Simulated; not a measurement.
Species: Pa0.125+. Configuration: [Rn] 5f2 6d(3/2: 0.875, 5/2: 0) 7s2 (fractional occupations, a model configuration).

Method: Dirac Kohn-Sham, PBE, spin-unpolarised, spherical densities, point nucleus; open shells fill j = l - 1/2 first; computed with a radial shooting solver on a logarithmic mesh with Libxc functionals.

Energy parts (eV):
part                       energy
total                  -742926.14
kinetic                 906413.17
electron-nucleus      -1914215.74
Hartree                 277641.87
exchange-correlation    -12765.44

Orbitals (lengths in bohr, moments of r in powers of bohr):
orbital,occ.,eigenvalue (eV),<r^4>,<r^2>
1s1/2,2,-112794.2,2.070e-07,0.0002695
2s1/2,2,-20976.80,0.00002828,0.003980
2p1/2,2,-20214.56,0.00001625,0.002751
2p3/2,4,-16586.96,0.00003017,0.003918
3s1/2,2,-5274.382,0.001007,0.02575
3p1/2,2,-4929.270,0.0008570,0.02317
3p3/2,4,-4095.851,0.001346,0.02932
3d3/2,4,-3549.459,0.0008547,0.02203
3d5/2,6,-3379.499,0.0009731,0.02367
4s1/2,2,-1333.795,0.02059,0.1198
4p1/2,2,-1179.065,0.02107,0.1198
4p3/2,4,-963.0397,0.03183,0.1476
4d3/2,4,-716.6245,0.03371,0.1476
4d5/2,6,-676.8022,0.03781,0.1566
4f5/2,6,-353.3093,0.04150,0.1518
4f7/2,8,-343.0451,0.04390,0.1563
5s1/2,2,-293.6640,0.3813,0.5211
5p1/2,2,-234.3001,0.4630,0.5690
5p3/2,4,-184.0768,0.7066,0.7024
5d3/2,4,-97.4881,1.239,0.9036
5d5/2,6,-90.0894,1.409,0.9624
5f5/2,2,-3.1857,29.57,3.278
5f7/2,0,-2.4941,38.43,3.614
6s1/2,2,-45.9923,9.409,2.559
6p1/2,2,-29.0828,15.68,3.244
6p3/2,4,-20.9534,27.10,4.233
6d3/2,0.875,-3.2656,279.9,12.09
6d5/2,0,-2.7968,364.7,13.72
7s1/2,2,-4.7446,551.4,18.96

The highest occupied level is 5f5/2 at -3.186 eV. The density falls to 0.001 e/bohr^3 at r = 5.36 bohr.

Time and hardware: the run behind this took 0.3 s (wall time) on one thread (processor not recorded).
